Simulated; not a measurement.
Gas-phase reaction in SMILES: C[CH]NCC → CC[N]CC
Each molecule is optimised on its own at B3LYP-D3(BJ)/def2-TZVP, one conformer each, not searched for the lowest. Frequencies are from the program.

Property: isomerisation energy (0 K, with B3LYP-D3(BJ) harmonic zero-point energies), in kJ/mol. Cores are frozen in the correlated levels unless marked. UHF or UKS for open shells. No spin-orbit coupling. No relativistic terms. CBS marks a two-point X^-3 extrapolation of the correlation energy; Hartree-Fock from the larger set.

```csv
level,program,isomerisation energy (kJ/mol)
BLYP-D3(BJ)/def2-TZVPD,unnamed code + dftd3,8.6
revPBE-D4/def2-TZVPD,unnamed code + dftd4,8.4
r2SCAN/def2-TZVPD,unnamed code,(withheld)
B97M-V/def2-TZVPD,unnamed code,-1.9
PBE0-D3(BJ)/def2-TZVPD,unnamed code + dftd3,(withheld)
HSE06/def2-TZVPD,unnamed code,6.7
LC-wPBE-D3(BJ)/def2-TZVPD,unnamed code + dftd3,10.2
LC-wPBE-D4/def2-TZVPD,unnamed code + dftd4,10.2
B2GP-PLYP/def2-TZVPD,unnamed code,(withheld)
CCSD/cc-pVDZ,unnamed code,(withheld)
CCSD/cc-pVQZ,unnamed code,1.9
CCSD(T) with core electrons/cc-pwCVTZ,unnamed code,2.9
"CCSD(T)/CBS(cc-pVTZ,cc-pVQZ)",unnamed code,6.1
```

Task: Complete the blanks.

Result: 
- r2SCAN/def2-TZVPD, isomerisation energy (kJ/mol): 3.1
- PBE0-D3(BJ)/def2-TZVPD, isomerisation energy (kJ/mol): 7.6
- B2GP-PLYP/def2-TZVPD, isomerisation energy (kJ/mol): 6.2
- CCSD/cc-pVDZ, isomerisation energy (kJ/mol): -9.5
